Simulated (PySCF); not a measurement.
Radon: a sound run and one with changed settings

Sound run: Rn⁺ [Xe] 4f14 5d10 6s2 6p5, Rn²⁺ [Xe] 4f14 5d10 6s2 6p4. All numbers are calculated (PySCF 2.14, a scalar-relativistic core potential, in cc-pVDZ-PP with ECP60MDF (4s3p2d, 23 functions)). In the sound run the correlated levels freeze 5s2 5p6 5d10 outside the core potential. The sound run starts from symmetry-adapted Hartree-Fock orbitals and uses a fine grid where one is needed.

Changed run: all electrons correlated in a basis built for the valence shell.

```tsv
species	method	sound run (hartree)	changed run (hartree)	converged
Rn⁺	MP2	-287.20299	-287.23048	yes
Rn²⁺	MP2	-286.49089	-286.51596	yes
```

Ionisation energy of Rn⁺:

| method | sound run (eV) | changed run (eV) |
| --- | --- | --- |
| UHF | 18.917 | 18.917 |
| MP2 | 19.377 | 19.443 |
| SCS-MP2 | 19.357 | 19.390 |

A valence basis has no tight correlating functions, so it recovers only part of the core correlation, and not evenly between atom and ion.

For comparison, NIST gives 18.99 ± 0.06 eV between the lowest levels.

Time and hardware: 10 of the runs behind this (PySCF) needed 0.01 to 0.75 s of wall time each (median 0.15 s), on one thread of AMD EPYC 7R43. The hosts were shared with other jobs, which can slow a run. Work shared with other runs, such as the integrals, isn't counted.
